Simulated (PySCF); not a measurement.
Exact mass, isotope pattern and composition

Species: `[SiH](C)([CH]C(=S)N)C` [radical].

Calculated for natural abundance.

Question: Molar mass and exact mass?

Answer: For C4H10NSSi, with standard atomic weights, 4 × 12.011 + 1 × 28.085 + 1 × 14.007 + 1 × 32.060 + 10 × 1.008 = 132.276 g/mol. From the most abundant isotopes (12C, 28Si, 14N, 32S, 1H), 4 × 12.000000 + 1 × 27.976927 + 1 × 14.003074 + 1 × 31.972071 + 10 × 1.007825 = 132.0303 u.

Question: Work out the cluster of the singly charged cation M+, one line a nominal mass.

Answer: 
| nominal mass | m/z (centroid) | relative intensity |
| --- | --- | --- |
| 132 | 132.0298 | 100.0 |
| 133 | 133.0308 | 10.7 |
| 134 | 134.0263 | 8.3 |
| 135 | 135.0275 | 0.6 |
| 136 | 136.0234 | 0.2 |

Lines under 0.1 % of the tallest are left out. One electron mass, 0.00055 u, is taken off. Abundances used (%; other tables differ somewhat): 12C 98.93, 13C 1.07; 28Si 92.2297, 29Si 4.6832, 30Si 3.0872; 14N 99.632, 15N 0.368; 32S 94.93, 33S 0.76, 34S 4.29, 36S 0.02; 1H 99.9885, 2H 0.0115.

Question: Which singly substituted isotopologues are there?

Answer: Intensity in % of the monoisotopic species:

| isotope | mass shift (u) | m/z | intensity (%) |
| --- | --- | --- | --- |
| 15N | +0.99703 | 133.0268 | 0.37 |
| 33S | +0.99939 | 133.0292 | 0.80 |
| 29Si | +0.99957 | 133.0293 | 5.08 |
| 13C | +1.00335 | 133.0331 | 4.33 |
| 2H | +1.00628 | 133.0361 | 0.12 |
| 34S | +1.99580 | 134.0256 | 4.52 |
| 30Si | +1.99684 | 134.0266 | 3.35 |
| 36S | +3.99501 | 136.0248 | 0.02 |

Species under 0.02 % are left out.

Question: Count the protons, neutrons and electrons of the monoisotopic species, and give its exact less its nominal mass.

Answer: 71 protons, 61 neutrons and 71 electrons; 132.0303 − 132 = +0.0303 u.

Question: Elemental analysis, calculated?

Answer: C 36.32 %, Si 21.23 %, N 10.59 %, S 24.24 %, H 7.62 %.

Question: What resolving power m/Δm just matches the spacing of the species with one 29Si and with one 13C?

Answer: They lie 0.00379 u apart at mass 133.03, so m/Δm is about 35000.

Timing: the calculation behind this (17 atoms in its input) needed 92 s on one thread of Arm Neoverse V1, with a peak memory of 0.98 GiB. The host was shared with other jobs.
